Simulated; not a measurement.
Effect of the nuclear size on the thorium ion Th+, [Rn] 6d1 7s2. All-electron calculation, Dirac Kohn-Sham, LDA (Slater exchange, Perdew-Wang correlation), spin-unpolarised, spherical densities, finite nucleus; open shells are shared between the two j in proportion to 2j + 1; Fermi nuclear charge, rms radius 5.7848 fm. Program: a radial shooting solver on a logarithmic mesh with Libxc functionals. The rms radius is varied about that value; shifts are against it.

| rms radius (fm) | total energy shift (eV) | density at nucleus (e/bohr^3) | 1s1/2 shift (meV) | 2s1/2 shift (meV) | 6s1/2 shift (meV) | 6p1/2 shift (meV) | 7s1/2 shift (meV) | 6d5/2 shift (meV) | 7p1/2 (empty) shift (meV) |
|---|---|---|---|---|---|---|---|---|---|
| 4.8592 | -89.4 | 5.704e+06 | -34800 | -5740 | -15.7 | 1.64 | -1.85 | 1.59 | 0.688 |
| 5.3104 | -46.7 | 5.439e+06 | -18200 | -3000 | -8.19 | 0.857 | -0.967 | 0.829 | 0.359 |
| 5.7848 | 0 | 5.194e+06 | 0.000 | 0.000 | 0.000 | 0.000 | 0.000 | 0.000 | 0.000 |
| 6.3575 | 58.8 | 4.937e+06 | 22900 | 3780 | 10.3 | -1.08 | 1.22 | -1.04 | -0.452 |
| 6.9996 | 128 | 4.687e+06 | 49800 | 8200 | 22.4 | -2.33 | 2.64 | -2.27 | -0.981 |

Slopes of the eigenvalues against <r^2> in GHz/fm^2, as finite differences over the two radii next to the reference (eigenvalue slopes, not the field-shift constants of lines): 1s1/2 814000, 2s1/2 134000, 6s1/2 366, 6p1/2 -38.3, 7s1/2 43.2, 6d5/2 -37.1, 7p1/2 (empty) -16.1.

Time and hardware: 5 timed runs behind this took 0.19 to 0.2 s of wall time each (median 0.19 s), on one thread (processor not recorded).
